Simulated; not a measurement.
H3GeNS, SMILES `[NH2][Ge][SH]` (charge 0, multiplicity 3).

Cartesian coordinates (Å):
SMILES: [SH][Ge][NH2]
```xyz
6

N     -1.2727     0.0490    -0.2404
Ge     0.2052    -0.4159     0.7896
S      2.1785    -0.5626    -0.2404
H     -1.7256     0.9080     0.0467
H     -1.9674    -0.6827    -0.3267
H      2.5820     0.7042    -0.0289
```
Charge 0, spin multiplicity 3.

Q: Give the CASSCF energy and the corrected energy of this triplet (15 core orbitals frozen) for frozen-core fic-MRCISD+Q@CASSCF(2e,2o)/cc-pVTZ // PBE0-D3(BJ)/def2-TZVP.

A: 
```
Item                             Value
-----------------------  -------------
CASSCF energy            -2529.1508 Ha
corrected energy         -2529.7285 Ha
weight of the reference          0.865
```
